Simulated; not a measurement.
One change: `C[CH2][GaH][NH2]` becomes `C[CH2][GaH][CH3]`.

PBE0-D4/def2-TZVP geometries, multiplicity 1. Each molecule was computed in one conformer, which needn't be the lowest.

Scalar relativity is left out up to krypton.

```
                                          property  `C[CH2][GaH][NH2]`
  size of the dipole moment (B3LYP/def2-TZVPP) / D                0.75
                 LUMO energy (PBE/def2-TZVPP) / eV               -1.06
size of the dipole moment (ωB97M-V/def2-TZVPP) / D                0.69
               LUMO energy (B3LYP/def2-TZVPP) / eV               -0.54
              HOMO–LUMO gap (PBE0/def2-TZVPP) / eV                6.89
             LUMO energy (ωB97M-V/def2-TZVPP) / eV                1.38
```

(1) What does the change do to each property? (Estimate.)

Answers

(1) The calculation gave: 
| property | `C[CH2][GaH][CH3]` | shift |
| --- | --- | --- |
| size of the dipole moment (B3LYP/def2-TZVPP) / D | 0.57 | -0.18 |
| LUMO energy (PBE/def2-TZVPP) / eV | -1.76 | -0.70 |
| size of the dipole moment (ωB97M-V/def2-TZVPP) / D | 0.53 | -0.16 |
| LUMO energy (B3LYP/def2-TZVPP) / eV | -1.24 | -0.70 |
| HOMO–LUMO gap (PBE0/def2-TZVPP) / eV | 6.30 | -0.59 |
| LUMO energy (ωB97M-V/def2-TZVPP) / eV | 0.69 | -0.69 |

With PBE0 the HOMO falls by 0.07 eV and the LUMO falls by 0.67 eV, so the gap narrows by about 0.60 eV. PBE moves the HOMO by -0.21 eV and ωB97M-V by 0.13 eV. The zero-point energy changes by 24.7 kJ/mol with +3 modes. Dipoles are sizes alone; their direction can turn.

B3LYP here is the variant with VWN-RPA as its local correlation; programs differ in this.

Positive LUMOs are unbound, so they and the gaps depend on the basis.

Wall times of runs on species here (12 to 13 atoms): PBE0-D4/def2-TZVPP single point (2 runs), 2.8 to 3.2 s each; B97M-V/def2-TZVPP single point (2 runs), 8.5 to 9 s each; wB97M-V/def2-TZVPP single point (2 runs), 11 to 12 s each; PBE0-D4/def2-TZVP relaxation (2 runs), 23 to 42 s each; PBE0-D4/def2-TZVP vibrational analysis (2 runs), 2.6 to 2.8 min each. They ran on 4 threads of Arm Neoverse V1 (where recorded). Some hosts were shared with other jobs. The program was a development build.
